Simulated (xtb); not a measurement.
xtb input:

```bash
xtb mol.xyz --gfn 2 --sp --chrg 1 --uhf 2
```
mol.xyz:
```
2

Ba    -0.00000000    -0.00000000    -0.60464707
Cl     0.00000000     0.00000000     1.99177858
```

What final total energy does it print?

-4.54759 Eh (GFN2-xTB).
